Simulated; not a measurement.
`OC(Cl)[SiH2]S` and `OC(Cl)O[SiH3]` differ in one atom or group.

PBE0-D4/def2-TZVP geometries, multiplicity 1. Each molecule was computed in one conformer, which needn't be the lowest.

| property | `OC(Cl)[SiH2]S` |
| --- | --- |
| size of the dipole moment (PBE/def2-TZVPP) / D | 1.18 |
| ideal-gas entropy at 298 K and 1 bar (rigid rotor, harmonic PBE0-D4/def2-TZVP) / J/(mol·K) | 356 |
| HOMO–LUMO gap (B3LYP/def2-TZVPP) / eV | 7.19 |
| HOMO energy (B3LYP/def2-TZVPP) / eV | -7.68 |
| HOMO energy (PBE/def2-TZVPP) / eV | -6.63 |
| size of the dipole moment (B3LYP/def2-TZVPP) / D | 1.34 |

Task: What does the change do to each property? (Estimate.)

Result: Computed: 
```csv
property,`OC(Cl)O[SiH3]`,shift
size of the dipole moment (PBE/def2-TZVPP) / D,1.66,0.48
"ideal-gas entropy at 298 K and 1 bar (rigid rotor, harmonic PBE0-D4/def2-TZVP) / J/(mol·K)",353,-3
HOMO–LUMO gap (B3LYP/def2-TZVPP) / eV,8.17,0.98
HOMO energy (B3LYP/def2-TZVPP) / eV,-8.36,-0.68
HOMO energy (PBE/def2-TZVPP) / eV,-7.09,-0.46
size of the dipole moment (B3LYP/def2-TZVPP) / D,1.71,0.37
```

With PBE0 the HOMO falls by 0.73 eV and the LUMO rises by 0.30 eV, so the gap widens by about 1.03 eV. PBE moves the HOMO by -0.46 eV and ωB97M-V by -0.89 eV. Dipoles are sizes alone; their direction can turn. Modes under 60 cm⁻¹, often nearly free rotors, make the harmonic entropy too high.

Positive LUMOs are unbound, so they and the gaps depend on the basis.

B3LYP here is the variant with VWN-RPA as its local correlation; programs differ in this.

Wall-clock times of runs on species here (10 atoms): PBE0-D4/def2-TZVPP single point (2 runs), 2.6 to 3 s each; B97M-V/def2-TZVPP single point (2 runs), 6 to 9.5 s each; wB97M-V/def2-TZVPP single point (2 runs), 8 to 11 s each; PBE0-D4/def2-TZVP relaxation (2 runs), 24 to 63 s each; PBE0-D4/def2-TZVP vibrational analysis (2 runs), 2 to 2.3 min each. They ran on 4 threads of Arm Neoverse V1 or Intel Xeon Platinum 8488C. The hosts were shared, and the program was a development build.
